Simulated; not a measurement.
Reactions of C2H6BCl (`BCCCl`).

Computed with an electronic-structure code on PBE0-D4/def2-TZVP structures; ΔE is electronic, products minus reactants. CBS: MP2 limit from def2 TZ/QZ plus the TZ coupled-cluster correction, frozen cores. This one scheme is used for every species, atoms too. Open shells (•) are unrestricted, without spin–orbit coupling. Spin–orbit coupling would lower the free atoms: a little for B, C, Cl. For Ga outer-core shells are correlated without core-valence functions, so the limit isn't a true one: a few kJ/mol of doubt a bond, and 10 to 20 or more in all where bonds break to atoms. Scalar relativity is left out up to krypton. One conformer a species, not always the lowest.

(1) Order these by ΔE at CCSD(T)/CBS, lowest first. (An estimate is asked.)
A. `BCCCl` + `C[SiH3]` → `BCC[SiH2]C` + HCl
B. `BCCCl` → `BCCl` + `[CH2]` (triplet)
C. `BCCCl` + `CC(C)[NH][GaH][F]` → `B[NH][GaH][F]` + `CC(C)CCCl`
D. `BCCCl` + H₂S → `BS` + `CCCl`
E. `BCCCl` + `BBC` → `BBCCCl` + `BC`
F. `BCCCl` → B• + 2 C• + Cl• + 6 H•
G. `BCCCl` + `C1N[SiH2]1` → `BN1C[SiH2]1` + `CCCl`
H. `BCCCl` + `CSC=O` → `CSC(=O)CCl` + `BC`

Largest T1 diagnostic: 0.016, for `CSC=O`.

Results:

(1) C (-39.1 kcal/mol), G (-34.4 kcal/mol), D (-23.8 kcal/mol), A (-10.8 kcal/mol), H (-3.0 kcal/mol), E (-0.4 kcal/mol), B (+106.0 kcal/mol), F (+859.7 kcal/mol).

Wall-clock times of runs on species here (2 to 17 atoms): PBE0-D4/def2-TZVP relaxation (19 runs), 0.6 to 60 s each on 2 to 4 threads, plus one NVIDIA H100 GPU for 2 of the runs; PBE0-D4/def2-TZVP vibrational analysis (15 runs), 1.5 s to 3.3 min each on 2 to 4 threads. They ran on various AMD EPYC and Arm Neoverse processors (where recorded). Some hosts and some GPUs were shared with other jobs. The program was a development build.
